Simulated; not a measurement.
Computed with an electronic-structure code on PBE0-D4/def2-TZVP structures; ΔE is electronic, products minus reactants. CCSD(T)/CBS is the MP2 limit (def2-TZVPP, def2-QZVPP) plus CCSD(T) − MP2 in def2-TZVPP, frozen cores. This one scheme is used for every species. DFT in def2-TZVPP. One conformer a species, not always the lowest.

Reaction (ligand exchange at a B–C bond): `NBCF` + NH₃ → `NBN` + fluoromethane

```csv
species,ωB97X-V energy (Eh)
`NBCF`,-220.62268
NH₃,-56.56247
`NBN`,-137.46133
`CF`,-139.75482
```

Problem. Work out ΔE.

Solution. ΔE = (-137.46133) + (-139.75482) − (-220.62268) − (-56.56247) = -0.03100 Eh = -81.4 kJ/mol. CCSD(T)/CBS gives -81.1 kJ/mol.

Largest T1 diagnostic among the species: 0.012.

In def2-TZVPP, CCSD(T) changes the Hartree–Fock value by +12.9 kJ/mol (the triples alone add +1.5 kJ/mol) and MP2 changes it by +9.2 kJ/mol. From BLYP to BHLYP (50 % exact exchange), in def2-TZVPP and without D4, ΔE moves by −5.7 kJ/mol. Leaving LDA and LC-ωPBE aside and taking each functional with its dispersion term where it has one, the values, not all of them listed here, spread over 10.0 kJ/mol, from BHLYP-D4 to revPBE-D4.

Wall times of runs on species here (4 to 9 atoms): revPBE-D4/def2-TZVPP single point (4 runs), 0.55 to 2.2 s each; PBE0-D4/def2-TZVP vibrational analysis (4 runs), 7.5 s to 1.7 min each. They ran on 2 threads of AMD EPYC 7R13 or Arm Neoverse V1 (where recorded). Some hosts were shared, so the times are rough. The program was a development build.
